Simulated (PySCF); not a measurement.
## Polarisability of [RuCp(CO)3]+

Species: [RuCp(CO)3]+, C₈H₅O₃Ru (charge +1 and singlet state).
Cartesian coordinates in Å at the PBE0-D3(BJ)/def2-SVP level; atoms count from 1:
```xyz
17
C8H5O3Ru angstrom
Ru    -0.015    0.025   -0.628
C     -1.184   -0.161    1.262
C     -0.446    1.063    1.313
C      0.941    0.757    1.254
C      1.071   -0.675    1.199
C     -0.233   -1.233    1.215
H     -2.267   -0.262    1.322
H     -0.875    2.063    1.376
H      1.759    1.476    1.295
H      2.006   -1.235    1.180
H     -0.472   -2.297    1.194
C      1.548    0.110   -1.732
O      2.500    0.166   -2.342
C     -0.866    1.415   -1.625
O     -1.381    2.263   -2.170
C     -0.813   -1.324   -1.725
O     -1.300   -2.152   -2.326
```

Level: CAM-B3LYP/def2-SVPD (PySCF), static field, nuclei fixed, core orbitals frozen in the response. The polarisability tensor in these axes (au):

```
x   108.57   0.36   0.55
y     0.36 107.74  -1.03
z     0.55  -1.03 129.51
```

Question: Give the principal values, the mean and the anisotropy Δα = √{½[(α1 − α2)² + (α2 − α3)² + (α1 − α3)²]}.

Answer: Principal values 107.55, 108.70 and 129.57 au; mean 115.28 au = 17.08 Å³ = 19.01 × 10⁻⁴⁰ C²·m²/J; Δα = 21.47 au (19 % of the mean).

Question: Rayleigh depolarisation ratio (linearly polarised light, static tensor)?

Answer: ρ = 3Δα²/(45ᾱ² + 4Δα²) = 1383.1/(597985 + 1844.2) = 0.00231.

Question: In TDDFT the mean static polarisability is Σ f/ω² over all singlet excitations (ω in hartree). How much of it do the 10 lowest give? Their energies (eV) and oscillator strengths: 4.75, 0.0000; 5.01, 0.0044; 5.03, 0.0003; 5.18, 0.0505; 5.45, 0.0001; 5.54, 0.0003; 6.01, 0.0001; 6.03, 0.0000; 6.13, 0.0000; 6.28, 0.0018.

Answer: They add up to 1.58 au, 1.4 % of the 115.28 au; the largest single term is 1.39 au, from the state at 5.18 eV. Terms in order: 0.00, 0.13, 0.01, 1.39, 0.00, 0.01, 0.00, 0.00, 0.00, 0.03 au. Higher excitations give the rest. The strengths listed sum to 0.058.

Question: Along which axes do the principal values lie, and how far do the nuclei extend along each?

Answer: Largest value along (0.03, -0.05, 1.00), where the nuclei span 3.60 Å; middle along (0.94, 0.35, -0.01), 4.64 Å; least along (-0.35, 0.93, 0.05), 4.40 Å. The strongest response doesn't lie along the longest of the three spans.

Isolated species at its PBE0-D3(BJ)/def2-SVP geometry, gas phase. Atoms past krypton carry effective core potentials; spin–orbit coupling is left out.

Timing: the TDDFT CAM-B3LYP/def2-SVPD run behind this (17 atoms in its input) took 5.8 min on one thread of AMD EPYC, with a peak memory of 1.9 GiB. The host was shared, so the time is rough.
